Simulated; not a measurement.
NiH2(phosphinine)2 (C₁₀H₁₂NiP₂). Total charge 0; singlet. Geometry PBE-D4/def2-SVP.

Cartesian coordinates in Å:
```
Ni -0.5529 -1.7880 -0.1748
H -1.3768 -3.0920 -0.5268
H -0.6194 -3.3668 -0.1014
P 1.2521 -1.2617 0.7505
C 1.5945 -1.0248 2.4455
C 2.8306 -0.5952 2.9401
C 3.9433 -0.3079 2.1302
C 3.9073 -0.4376 0.7305
C 2.7780 -0.8448 0.0125
H 0.7752 -1.2257 3.1543
H 2.9382 -0.4762 4.0317
H 4.8750 0.0299 2.6083
H 4.8240 -0.2020 0.1635
H 2.8365 -0.9098 -1.0858
P -1.6969 -0.1888 -0.8995
C -1.5726 0.6510 -2.4244
C -2.3499 1.7617 -2.7697
C -3.3193 2.3345 -1.9275
C -3.6009 1.8216 -0.6490
C -2.9516 0.7156 -0.0905
H -0.8306 0.2722 -3.1454
H -2.1915 2.2156 -3.7628
H -3.8772 3.2143 -2.2814
H -4.3813 2.3207 -0.0495
H -3.2338 0.3841 0.9216
```

The 6-31G sets use Cartesian d functions. The restricted singlet is unstable towards broken spin symmetry in Hartree–Fock (as tested in another run); at HF/STO-3G, HF/6-31G, PBE-D4/def2-TZVP, r2SCAN-D4/def2-TZVP and others this wasn't settled. In the singlet, H2 and H3 lie 0.91 Å apart (atoms count from 1), so these atoms are partly bonded to each other.

Q: Estimate the orbital energies around the gap (eV) with HF/STO-3G, HF/6-31G, PBE-D4/def2-TZVP, r2SCAN-D4/def2-TZVP, PBE0-D4/def2-SVP.

A: 
| orbital | HF/STO-3G | HF/6-31G | PBE-D4/def2-TZVP | r2SCAN-D4/def2-TZVP | PBE0-D4/def2-SVP |
| --- | --- | --- | --- | --- | --- |
| HOMO−9 | -11.31 | -11.65 | -7.70 | -7.95 | -8.92 |
| HOMO−8 | -10.98 | -10.76 | -6.72 | -6.93 | -7.76 |
| HOMO−7 | -10.65 | -10.50 | -6.64 | -6.84 | -7.63 |
| HOMO−6 | -10.42 | -10.17 | -6.63 | -6.82 | -7.62 |
| HOMO−5 | -8.42 | -9.76 | -6.29 | -6.48 | -7.25 |
| HOMO−4 | -8.01 | -9.76 | -5.04 | -5.14 | -6.16 |
| HOMO−3 | -7.51 | -9.33 | -5.01 | -5.10 | -6.13 |
| HOMO−2 | -7.01 | -9.14 | -4.94 | -5.03 | -5.77 |
| HOMO−1 | -3.34 | -8.04 | -4.79 | -4.86 | -5.67 |
| HOMO | -2.13 | -5.89 | -4.52 | -4.58 | -5.42 |
| LUMO | 3.96 | 1.61 | -2.06 | -1.96 | -1.18 |
| LUMO+1 | 5.02 | 2.31 | -1.87 | -1.74 | -1.00 |
| LUMO+2 | 6.57 | 2.49 | -1.73 | -1.58 | -0.66 |
| LUMO+3 | 6.98 | 3.18 | -1.65 | -1.50 | -0.62 |
| LUMO+4 | 8.89 | 3.20 | -1.36 | -1.18 | 0.10 |
| LUMO+5 | 11.03 | 4.19 | 0.31 | 0.73 | 1.28 |

Time and hardware: 5 timed runs behind this (inputs of 25 atoms) took 3 to 14 s of wall time each (median 7 s), on 6 threads of Intel Xeon at 2.7 GHz. Among them: PBE0-D4/def2-SVP single point, 7 s; PBE-D4/def2-TZVP single point, 8 s; r2SCAN-D4/def2-TZVP single point, 14 s. Launch command: `dft run in.yaml --threads 6 --pin off --events-out ev --progress --plain --max-ram 7833MiB`. The times give a sense of scale, and aren't a controlled comparison. The hosts were shared, and the program was a development build.
